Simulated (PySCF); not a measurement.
Lowest singlet excitation (eV) of eight silicon and germanium compounds: TDA-PBE beside TDA-ωB97X, computed with PySCF for isolated molecules in the bases named; differences from unrounded values. The eight are the first of their class met in an unordered collection, after screening for sound electronic states; none was chosen by its value. Each molecule has one DFT geometry for both levels.

```
molecule                                                           basis  TDA-ωB97X
-------------------------------------------------------------  ---------  ---------
SiFCl2Br, SMILES Cl[Si](Br)(Cl)F                               def2-SVPD       7.26
Ge(F)(Cl)2(Me) (CH3Cl2FGe), SMILES [Ge]([Cl])([CH3])([F])[Cl]  def2-SVPD       7.26
ClH6NSi2, SMILES N[SiH2][SiH2]Cl                               def2-SVPD       5.76
BH6NO2Si, SMILES N[SiH2]B(O)O                                  def2-SVPD       6.44
C₂H₁₀N₂Si₂, SMILES [SiH3]/N=C(/[SiH2]N)C                       def2-SVPD       3.82
C3H12OSi2, SMILES [SiH2](CC)C[SiH2]O                           def2-SVPD       7.46
disilanyl(fluoro)silane (FH7Si3), SMILES F[SiH2][SiH2][SiH3]   def2-SVPD       6.28
H6O2P2Si, SMILES [Si](O)(P)(O)P                                def2-SVPD       6.44
```

Q: Estimate the TDA-PBE values and say how TDA-PBE differs from TDA-ωB97X over the set. (The exact figures need the calculation; the answer reports its results.)

A: 
```json
[
 {"molecule": "SiFCl2Br, SMILES Cl[Si](Br)(Cl)F", "TDA-PBE": "6.12", "difference": "-1.14"},
 {"molecule": "Ge(F)(Cl)2(Me) (CH3Cl2FGe), SMILES [Ge]([Cl])([CH3])([F])[Cl]", "TDA-PBE": "5.99", "difference": "-1.27"},
 {"molecule": "ClH6NSi2, SMILES N[SiH2][SiH2]Cl", "TDA-PBE": "4.57", "difference": "-1.18"},
 {"molecule": "BH6NO2Si, SMILES N[SiH2]B(O)O", "TDA-PBE": "5.29", "difference": "-1.15"},
 {"molecule": "C₂H₁₀N₂Si₂, SMILES [SiH3]/N=C(/[SiH2]N)C", "TDA-PBE": "3.53", "difference": "-0.29"},
 {"molecule": "C3H12OSi2, SMILES [SiH2](CC)C[SiH2]O", "TDA-PBE": "6.16", "difference": "-1.30"},
 {"molecule": "disilanyl(fluoro)silane (FH7Si3), SMILES F[SiH2][SiH2][SiH3]", "TDA-PBE": "5.63", "difference": "-0.65"},
 {"molecule": "H6O2P2Si, SMILES [Si](O)(P)(O)P", "TDA-PBE": "5.24", "difference": "-1.20"}
]
```
TDA-PBE lies below TDA-ωB97X in 8 and above it in 0 of the eight; the mean signed difference is -1.02 and the largest -1.30 eV.
